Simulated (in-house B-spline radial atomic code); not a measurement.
Ionisation energies along the 82-electron series, configuration [Xe] 4f14 5d10 5f2 6s2, as differences of self-consistent energies. NIST's values go from ground level to ground level; the uncertainty of those that are theory runs from under 0.1 % in few-electron ions to several per cent in heavy many-electron ones. Computed with a B-spline radial code for spherical atoms: non-relativistic Hartree-Fock, average of the configuration, point nuclei.

This level leaves out relativity, spin-orbit splitting included, which matters for heavy ions.

| ion | configuration after | ionisation energy (eV) | IE/(q+1)² (eV) | tabulated value (eV) | tabulated kind | computed minus tabulated (eV) |
| --- | --- | --- | --- | --- | --- | --- |
| Bk15+ | [Xe] 4f14 5d10 5f1 6s2 | 276.7 | 1.081 | 279 | tabulated theory | -2.3 |
| Cf16+ | [Xe] 4f14 5d10 5f1 6s2 | 307.5 | 1.0642 | 310 | tabulated theory | -2.5 |
| Es17+ | [Xe] 4f14 5d10 5f1 6s2 | ? | ? | ? | tabulated theory | ? |
| Fm18+ | [Xe] 4f14 5d10 5f1 6s2 | 372.9 | 1.033 | 377 | tabulated theory | -4.1 |
| Md19+ | [Xe] 4f14 5d10 5f1 6s2 | ? | ? | ? | tabulated theory | ? |
| No20+ | [Xe] 4f14 5d10 5f1 6s2 | 443.2 | 1.0049 | 448 | tabulated theory | -4.8 |

Question: Fill in the row of Es17+.

Answer: ionisation energy (eV): 339.6; IE/(q+1)² (eV): 1.0482; tabulated value (eV): 342; computed minus tabulated (eV): -2.4.

Question: Fill in the row of Md19+.

Answer: ionisation energy (eV): 407.4; IE/(q+1)² (eV): 1.0186; tabulated value (eV): 412; computed minus tabulated (eV): -4.6.

Timing: 12 timed runs behind this took 0.08 to 0.14 s of wall time each (median 0.12 s), on one thread (processor not recorded).
